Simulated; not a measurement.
Trial structure: SiH2(Me)2 (intended: SMILES C[SiH2]C), bond C2-H6 stretched by 0.5 A.

```xyz
11

Si     0.0624    -0.6246    -0.4835
C      1.4773     0.5578    -0.0332
C     -1.5017    -0.1424     0.4799
H      0.4450    -2.0021    -0.1421
H     -0.2053    -0.5429    -1.9270
H      1.1147     2.0613    -0.3875
H      2.3846     0.3049    -0.5738
H      1.7075     0.5186     1.0282
H     -2.3303    -0.7984     0.2306
H     -1.8102     0.8748     0.2549
H     -1.3439    -0.2073     1.5531
```
Charge 0, spin multiplicity 1.

Method: PBE0-D3(BJ)/def2-TZVP, restricted as run.

After 9 energy evaluations the energy has fallen by 42.0 kcal/mol and the intended bonds are there. Against the start: Newly counted as bonds: C2–H6 (1.59 → 1.09 Å). The end point (C2v): minimum.

Final geometry:
```xyz
11

Si     0.0590    -0.5533    -0.4678
C      1.4484     0.6304    -0.0538
C     -1.5015    -0.1315     0.4756
H      0.4775    -1.9466    -0.1399
H     -0.2162    -0.5049    -1.9325
H      1.1728     1.6572    -0.3069
H      2.3565     0.3792    -0.6065
H      1.6829     0.5971     1.0131
H     -2.3093    -0.8241     0.2286
H     -1.8396     0.8798     0.2360
H     -1.3303    -0.1837     1.5537
```

Bonds are judged by distance (1.2 times the sum of covalent radii, 1.32 for bridging hydrogen, 1.5 where pieces are held stiffly; atoms across a flat four-ring of two O, N, S or halogen bridges, and doubly bridged s-block atoms, are not joined).
